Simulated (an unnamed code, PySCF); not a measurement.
Breaking a bond: SMILES O([Si](Cl)(Cl)Cl)[Si](Cl)(Cl)Cl (Cl₆OSi₂). The Si1–Cl9 bond (Si1 also carries Cl, Cl, O; Cl9 carries nothing else) is varied alone, starting from the PBE0/def2-TZVP optimised geometry.

Levels of theory: UKS-PBE0 = unrestricted PBE0/cc-pVDZ run with the unnamed code; RKS-PBE0 = restricted PBE0/cc-pVDZ run with the unnamed code; UKS-B3LYP = unrestricted B3LYP/cc-pVDZ in the unnamed code; RKS-B3LYP = restricted B3LYP/cc-pVDZ (unnamed code); UKS-PBE = unrestricted PBE/cc-pVDZ run with the unnamed code; RKS-PBE = restricted PBE/cc-pVDZ run with the unnamed code; UKS-B3LYP/6-31G* = unrestricted B3LYP/6-31G*, spherical d in PySCF; RKS-B3LYP/6-31G* = restricted B3LYP/6-31G*, spherical d in PySCF.

Scanned distances (Å): 1.67, 1.77, 1.89, 1.96, 2.02, 2.10, 2.14, 2.26, 2.47, 2.67, 2.98, 3.31, 3.75, 4.29, 4.93, 5.88.

Question: Where does the unrestricted solution first break spin symmetry (<S²> of 0.01 or more)?

Answer: UKS-PBE0: between 2.98 and 3.31 Å; UKS-B3LYP: between 2.98 and 3.31 Å; UKS-PBE: between 3.31 and 3.75 Å; UKS-B3LYP/6-31G*: between 2.98 and 3.31 Å.

| R / Å | <S²> UKS-PBE0 | E(RKS-PBE0) − E(UKS-PBE0) / eV | <S²> UKS-B3LYP | E(RKS-B3LYP) − E(UKS-B3LYP) / eV | <S²> UKS-PBE | E(RKS-PBE) − E(UKS-PBE) / eV | <S²> UKS-B3LYP/6-31G* | E(RKS-B3LYP/6-31G*) − E(UKS-B3LYP/6-31G*) / eV |
|---|---|---|---|---|---|---|---|---|
| 1.67 | 0.00 | 0.000 | 0.00 | 0.000 | 0.00 | 0.000 | 0.00 | 0.000 |
| 1.77 | 0.00 | 0.000 | 0.00 | 0.000 | 0.00 | 0.000 | 0.00 | 0.000 |
| 1.89 | 0.00 | 0.000 | 0.00 | 0.000 | 0.00 | 0.000 | 0.00 | 0.000 |
| 1.96 | 0.00 | 0.000 | 0.00 | 0.000 | 0.00 | 0.000 | 0.00 | 0.000 |
| 2.02 | 0.00 | 0.000 | 0.00 | 0.000 | 0.00 | 0.000 | 0.00 | 0.000 |
| 2.10 | 0.00 | 0.000 | 0.00 | 0.000 | 0.00 | 0.000 | 0.00 | 0.000 |
| 2.14 | 0.00 | 0.000 | 0.00 | 0.000 | 0.00 | 0.000 | 0.00 | 0.000 |
| 2.26 | 0.00 | 0.000 | 0.00 | 0.000 | 0.00 | 0.000 | 0.00 | 0.000 |
| 2.47 | 0.00 | 0.000 | 0.00 | 0.000 | 0.00 | 0.000 | 0.00 | 0.000 |
| 2.67 | 0.00 | 0.000 | 0.00 | 0.000 | 0.00 | 0.000 | 0.00 | 0.000 |
| 2.98 | 0.00 | 0.000 | 0.00 | 0.000 | 0.00 | 0.000 | 0.00 | 0.000 |
| 3.31 | 0.23 | 0.029 | 0.12 | 0.007 | 0.00 | 0.000 | 0.13 | 0.008 |
| 3.75 | 0.62 | 0.299 | 0.55 | 0.206 | 0.35 | 0.049 | 0.55 | 0.209 |
| 4.29 | 0.82 | 0.663 | 0.76 | 0.507 | 0.63 | 0.229 | 0.76 | 0.509 |
| 4.93 | 0.92 | 0.975 | 0.86 | 0.767 | 0.75 | 0.389 | 0.87 | 0.767 |
| 5.88 | 0.99 | 1.228 | 0.92 | 0.972 | 0.81 | 0.500 | 0.20 | — |

A dash means that the run gave no value there, or that the column was ended at a point which the program doubted or which failed a test of continuity chosen for this set; such a test can also cut sound points.
